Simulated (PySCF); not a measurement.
Question: Give a PBE0-D3(BJ)/def2-SVP geometry of Ti(OH)(NMe2)3, `C[N](C)[Ti]([OH])([N](C)C)[N](C)C`. (Singlet state.)

Answer: 
```
atom  x, y, z in Å
Ti1   -0.026    0.022    0.704
O2    -0.058    0.034    2.519
H3    -0.385   -0.559    3.198
N4     1.742   -0.067    0.038
C5     2.763    0.646    0.759
C6     2.221   -0.779   -1.111
H7     3.576   -0.025    1.104
H8     2.340    1.128    1.656
H9     3.233    1.438    0.141
H10    1.397   -1.322   -1.597
H11    2.667   -0.098   -1.865
H12    3.007   -1.517   -0.846
N13   -0.843    1.567   -0.004
C14   -1.968    2.133    0.692
C15   -0.413    2.328   -1.143
H16   -1.775    3.178    1.011
H17   -2.195    1.552    1.599
H18   -2.881    2.149    0.062
H19    0.466    1.859   -1.608
H20   -1.208    2.401   -1.913
H21   -0.137    3.367   -0.868
N22   -0.957   -1.439   -0.033
C23   -0.509   -2.723    0.438
C24   -2.042   -1.493   -0.969
H25   -1.310   -3.285    0.961
H26    0.328   -2.606    1.149
H27   -0.142   -3.365   -0.388
H28   -2.324   -0.477   -1.279
H29   -1.773   -2.066   -1.880
H30   -2.940   -1.983   -0.538
```

Any rigid rotation of these coordinates is as good. Atoms count from 1 in this order. N4 (nitrogen bonded to 2 C and Ti) is planar (angles 128.1°, 117.6° and 114.2°, sum 360.0°, 0.01 Å off the plane of its three neighbours). Of the pairs four or more bonds apart, O2···H8 is among the closest relative to their van der Waals radii: 2.77 Å, 102 % of the sum of Bondi's values. O2 (oxygen bonded to Ti and H) is bent (angle 135.2°). Ti1 (titanium bonded to 3 N and O) is distorted tetrahedral (angles from 105.9° to 112.8°).

Bonds between heavy atoms (Å): Ti1–O2 1.815, Ti1–N4 1.891, Ti1–N13 1.885, Ti1–N22 1.883, N4–C5 1.439, N4–C6 1.435, N13–C14 1.439, N13–C15 1.436, N22–C23 1.439, N22–C24 1.434.

Method: PBE0-D3(BJ)/def2-SVP geometry optimisation, gas phase in PySCF.

Point group: C1 (no symmetry element, even within 0.4 Å). Not checked by PBE0-D3(BJ)/def2-SVP frequencies. Torsions: N4–Ti1–O2–H -115°, O2–Ti1–N4–C5 -36°, O2–Ti1–N13–C14 -35°, O2–Ti1–N22–C23 -56°.

Hardware: an Intel Xeon at 2.50 GHz with 2 threads, shared host with 64 logical CPUs at a one-minute load of 57. Cost: 31 min wall, 63 min CPU, 1.8 GiB resident at most. That covers the optimisation of the geometry.
